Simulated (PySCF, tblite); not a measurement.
Isomers of C6H7N2 (doublet state). Computed values, GFN2-xTB/tblite, gas phase, harmonic and unscaled. Errors from tens to a few hundred cm⁻¹ against measured bands are possible. One conformer each. Open shells enter through the occupations alone, without spin polarisation, and single modes of such species can be off by tens of per cent.

Electronic energies: B3LYP/pcH-1 single points on the GFN2-xTB geometries (PySCF, gas phase).

| SMILES | electronic energy, lowest = 0 (kJ/mol) |
| --- | --- |
| C/N=C1\[CH][C@H](C#N)C1 | 69.9 |
| [H]/[C]=C\[C@@H](N)/C=C/C#N | 166.5 |
| [CH2]C(=C)/N=C\CC#N | 46.4 |
| C=C(C)/N=C\[CH]C#N | 0.0 |
| [H]/N=C/[C](C#N)CC=C | 7.6 |
| [H]/N=C1/C[N][C@H]1C#CC | 237.4 |

**Question.** How do GFN2-xTB zero-point energies change the relative energies?

**Answer.** 
```
                     SMILES  ZPE (kJ/mol)  of it from modes above 1550 cm⁻¹  electronic (kJ/mol)  with ZPE, lowest = 0 (kJ/mol)  lowest mode (cm⁻¹)  rings
         C=C(C)/N=C\[CH]C#N         294.8                             142.1                  0.0                            0.0                  44      0
       [H]/N=C/[C](C#N)CC=C         297.0                             152.5                  7.6                            9.8                  29      0
        [CH2]C(=C)/N=C\CC#N         293.4                             153.8                 46.4                           45.0                  36      0
    C/N=C1\[CH][C@H](C#N)C1         298.0                             148.8                 69.9                           73.1                  62      1
[H]/[C]=C\[C@@H](N)/C=C/C#N         293.6                             166.9                166.5                          165.3                  54      0
    [H]/N=C1/C[N][C@H]1C#CC         294.5                             150.7                237.4                          237.1                  11      1
```

The zero-point energies span 4.6 kJ/mol, from `[CH2]C(=C)/N=C\CC#N` to `C/N=C1\[CH][C@H](C#N)C1`. The order is unchanged.

**Question.** And how do the electronic energies of GFN2-xTB itself compare?

**Answer.** `C=C(C)/N=C\[CH]C#N` 0.0; `[H]/N=C/[C](C#N)CC=C` 62.3; `[CH2]C(=C)/N=C\CC#N` 61.8; `C/N=C1\[CH][C@H](C#N)C1` 21.4; `[H]/[C]=C\[C@@H](N)/C=C/C#N` 209.4; `[H]/N=C1/C[N][C@H]1C#CC` 163.4 kJ/mol, lowest = 0. Against the energies above, taken from the same isomer `C=C(C)/N=C\[CH]C#N`, the largest difference is 74.0 kJ/mol.

**Question.** What do entropy and thermal enthalpy add at 298.15 K and 1 bar (rigid rotor, harmonic oscillator, one conformer each)?

**Answer.** 
```json
{"SMILES": "C=C(C)/N=C\\[CH]C#N", "point group": "C1", "symmetry number": "1", "S (J/(mol K))": "400.2", "H − H(0) (kJ/mol)": "26.36", "ZPE + H − H(0) − TS (kJ/mol)": "201.8"}
{"SMILES": "[H]/N=C/[C](C#N)CC=C", "point group": "C1", "symmetry number": "1", "S (J/(mol K))": "402.5", "H − H(0) (kJ/mol)": "26.10", "ZPE + H − H(0) − TS (kJ/mol)": "203.0"}
{"SMILES": "[CH2]C(=C)/N=C\\CC#N", "point group": "C1", "symmetry number": "1", "S (J/(mol K))": "393.0", "H − H(0) (kJ/mol)": "25.48", "ZPE + H − H(0) − TS (kJ/mol)": "201.7"}
{"SMILES": "C/N=C1\\[CH][C@H](C#N)C1", "point group": "C1", "symmetry number": "1", "S (J/(mol K))": "382.8", "H − H(0) (kJ/mol)": "24.61", "ZPE + H − H(0) − TS (kJ/mol)": "208.5"}
{"SMILES": "[H]/[C]=C\\[C@@H](N)/C=C/C#N", "point group": "C1", "symmetry number": "1", "S (J/(mol K))": "399.3", "H − H(0) (kJ/mol)": "26.80", "ZPE + H − H(0) − TS (kJ/mol)": "201.3"}
```

S holds R ln(2S + 1) for the spin.

Not tabulated: `[H]/N=C1/C[N][C@H]1C#CC` (lowest mode only 11 cm⁻¹).

Wall times with 15 atoms in the input: PySCF (6 runs), 56 s to 2.4 min each. They ran on one thread of various Arm Neoverse and Intel Xeon processors. The times give a sense of scale. The hosts were shared with other jobs.
